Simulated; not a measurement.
[closo-1-(CN)B8H7]2- (CH7B8N²⁻), 17 atoms. Hardware: 4 threads of INTEL XEON PLATINUM 8581C on a shared host.

Correlated methods freeze 10 core orbitals. A multiply charged anion in the gas phase is held together partly by the finite basis.

Problem. How many basis functions does each of these runs have, and roughly what does it cost? PBE-D4/def2-TZVPD, charge -2 singlet, energy and forces, from earlier orbitals; PBE0-D4/def2-SVPD, charge -2 singlet, relaxation, 6 steps; HF/STO-3G, charge -2 singlet, energy; MP2/def2-SVPD, charge -2 singlet, energy, from earlier orbitals; RPA@PBE/def2-SVPD, charge -2 singlet, energy, from earlier orbitals; B3LYP-D4/def2-TZVPD, charge -2 singlet, energy, from earlier orbitals; r2SCAN-D4/def2-TZVPD, charge -2 singlet, energy, from earlier orbitals; BLYP-D4/def2-TZVPD, charge -2 singlet, energy, from earlier orbitals; PBE0-D4/def2-TZVPD, charge -2 singlet, energy, from earlier orbitals; LDA (SPW92)/def2-TZVPD, charge -2 singlet, energy, from earlier orbitals.

Solution. Other jobs shared the machine, so times can vary by a factor of up to 3. A dash marks memory too small to be measured apart from the calling script's.

```csv
run,functions,fitting or Cholesky vectors,wall time,peak host memory (GiB)
"HF/STO-3G, charge -2 singlet, energy",57,780,0.3 s,–
"LDA (SPW92)/def2-TZVPD, charge -2 singlet, energy, from earlier orbitals",433,2030,4.2 s,0.77
"MP2/def2-SVPD, charge -2 singlet, energy, from earlier orbitals",256,2545,6 s,1.1
"BLYP-D4/def2-TZVPD, charge -2 singlet, energy, from earlier orbitals",433,2030,7.5 s,0.78
"PBE-D4/def2-TZVPD, charge -2 singlet, energy and forces, from earlier orbitals",433,2030,8 s,0.77
"RPA@PBE/def2-SVPD, charge -2 singlet, energy, from earlier orbitals",256,2545,8.5 s,1.1
"r2SCAN-D4/def2-TZVPD, charge -2 singlet, energy, from earlier orbitals",433,2030,9.5 s,0.82
"B3LYP-D4/def2-TZVPD, charge -2 singlet, energy, from earlier orbitals",433,2030,12 s,1.4
"PBE0-D4/def2-TZVPD, charge -2 singlet, energy, from earlier orbitals",433,2030,16 s,1.5
"PBE0-D4/def2-SVPD, charge -2 singlet, relaxation, 6 steps",256,2064,31 s,1.1
```

Hardware used for the timed runs behind this: 4 threads of Intel Xeon Platinum 8581C. The machines were shared, and the program was a development build.
